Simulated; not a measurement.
The numbers below are computed, except where a source is named.
Rn+, configuration [Hg] 6p5. Code: a radial shooting solver on a logarithmic mesh with Libxc functionals. Model: scalar-relativistic Kohn-Sham, BLYP, spin-unpolarised, spherical densities, point nucleus.

Normalised radial functions P(r) = r R(r), r in bohr:

```
   r/bohr * 5s (the largest magnitude, 1.27, reaches the edge; | marks zero)
0.0005824                             | *
0.0009488                             | *
 0.001533                             |  *
 0.002498                             |   *
 0.004037                             |    *
 0.006576                             |    *
  0.01071                             |   *
  0.01731                             *
   0.0282                       *     |
  0.04595                     *       |
  0.07425                             | *
    0.121                             |           *
   0.1955                         *   |
   0.3185              *              |
   0.5188                             |                *
   0.8384                             |                          *
    1.366                             |      *
    2.225                             *
    3.596                             *
    5.858                             *
    9.466                             *
    15.42                             *
```

5s: eigenvalue -210.87 eV, 4 radial nodes at r = 0.0173, 0.0703, 0.182, 0.417 bohr, <r> = 0.768 bohr, 90 % of the charge inside 1.09 bohr.

Run time: the calculation behind this took 0.19 s of wall time on one thread (processor not recorded).
